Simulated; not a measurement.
Consider the substitution at a C–B bond: `BC(F)BC` + HBr → `BC(F)Br` + `BC`.

Isolated molecules relaxed with PBE0-D4/def2-TZVP; ΔE leaves out vibrations. CCSD(T)/CBS adds triple-zeta CCSD(T) − MP2 to the extrapolated MP2 energy (def2 sets, frozen cores). This one scheme is used for every species. Functionals use def2-TZVPP. B3LYP here is the variant with VWN-RPA as its local correlation; programs differ in this. For Br outer-core shells are correlated without core-valence functions, which leaves a few kJ/mol of doubt a bond. Scalar relativity is left out up to krypton. One conformer a species, not always the lowest. Close contacts that the SMILES don't draw, and that count in the energies: Br···B 2.28 Å in `BC(F)Br`.

`BC(F)BC`:

```xyz
12

B     0.213    0.398   -1.705
C    -0.288    1.038   -0.395
F    -1.273    2.008   -0.561
B    -0.635   -0.037    0.687
C     0.403   -1.073    1.201
H    -0.324    0.638   -2.743
H     1.145   -0.349   -1.658
H     0.616    1.529    0.027
H    -1.755   -0.039    1.112
H     0.067   -2.073    0.896
H     1.425   -0.939    0.843
H     0.405   -1.101    2.296
```

HBr:

Z-matrix (Å, degrees):
```
Br
H 1 1.420
```

`BC(F)Br`:

```xyz
7

B    -0.097    0.190   -0.843
C     0.425   -0.172    0.568
F     0.944    0.752    1.375
Br   -1.616   -0.259    0.792
H    -0.217   -0.690   -1.636
H    -0.198    1.343   -1.123
H     0.759   -1.164    0.868
```

`BC`:

```xyz
7

B    -0.818    0.314    0.068
C     0.630   -0.232    0.027
H    -1.754   -0.428    0.167
H    -1.039    1.485   -0.065
H     0.780   -1.191    0.526
H     0.799   -0.425   -1.048
H     1.403    0.478    0.325
```

```csv
level,ΔE (eV)
r2SCAN,0.49
B3LYP,0.53
MP2/def2-TZVPP,0.49
MP2/def2-QZVPP,0.49
```

Q: What does CCSD(T)/CBS give? (Estimate.)

A: the program gave: +0.54 eV. The listed levels differ from it by -0.05, -0.01, -0.05, -0.05 eV.

Largest T1 diagnostic among the species: 0.012.

From PBE to PBE0 (25 % exact exchange), in def2-TZVPP and without D4, ΔE moves by +0.08 eV. In def2-TZVPP, CCSD(T) changes the Hartree–Fock value by −0.17 eV (the triples alone add −0.06 eV) and MP2 changes it by −0.22 eV.

CCSD(T)/CBS has its own doubt, a few kJ/mol and more with outer-core shells, so smaller differences from it don't rank the levels.

Wall-clock times of runs on species here (2 to 12 atoms): PBE0-D4/def2-TZVPP single point (4 runs), 0.5 to 3.5 s each on 2 to 4 threads; CCSD(T)/def2-QZVPP single point (2 runs), 6.5 s each on 2 threads, plus one NVIDIA H100 GPU for one of the runs; PBE0-D4/def2-TZVP relaxation (4 runs), 2.5 to 39 s each on 2 to 4 threads; MP2/def2-QZVPP single point (2 runs), 22 to 39 s each on 2 to 4 threads; PBE0-D4/def2-TZVP vibrational analysis (3 runs), 3.5 s to 2 min each on 2 threads; CCSD(T)/def2-TZVPP single point (4 runs), 0.89 s to 2.9 min each on 2 to 4 threads. They ran on AMD EPYC 7R13 or Arm Neoverse V1 (where recorded). Some hosts and some GPUs were shared, and the program was a development build.
